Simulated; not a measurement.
The structure below was handed to an optimiser as a first guess. [HfCl3(OH)]+ (intended: bonds Hf1–Cl2, Hf1–Cl3, Hf1–Cl4, Hf1–O5, O5–H6), every atom displaced at random, sigma 0.20 A.

```xyz
6

Hf     0.3909    -0.1889     0.1558
Cl     2.5265     1.1098    -0.6140
Cl     0.6963    -0.7664     1.7966
Cl    -0.3091    -1.7962    -1.4590
O     -1.3238     1.0590    -0.0584
H     -1.9807     0.5827     0.1791
```
Charge +1, spin multiplicity 2.

What does the optimisation end at, by PBE0/def2-TZVP with def2 ECPs, unrestricted?

After 16 energy evaluations the energy has fallen by 170.4 kcal/mol and the intended bonds are there. The end point (Cs): minimum.

Final geometry:
Bonds (Å): Hf1–Cl2 2.421, Hf1–Cl3 2.286, Hf1–Cl4 2.421, Hf1–O5 1.854, O5–H6 0.961; angles (°): Cl2–Hf1–Cl3 117.0, Cl2–Hf1–Cl4 68.8, Cl2–Hf1–O5 115.5, Cl3–Hf1–Cl4 117.0, Cl3–Hf1–O5 115.1, Cl4–Hf1–O5 115.5, Hf1–O5–H6 173.9.

At the end point <S²> = 0.76. Spin–orbit coupling is left out, which matters for heavy atoms. The multiplicity was held at 2; other spin states were not compared, and one may lie lower. Bonds are judged by distance (1.2 times the sum of covalent radii, 1.32 for bridging hydrogen, 1.5 where pieces are held stiffly; atoms across a flat four-ring of two O, N, S or halogen bridges, and doubly bridged s-block atoms, are not joined).
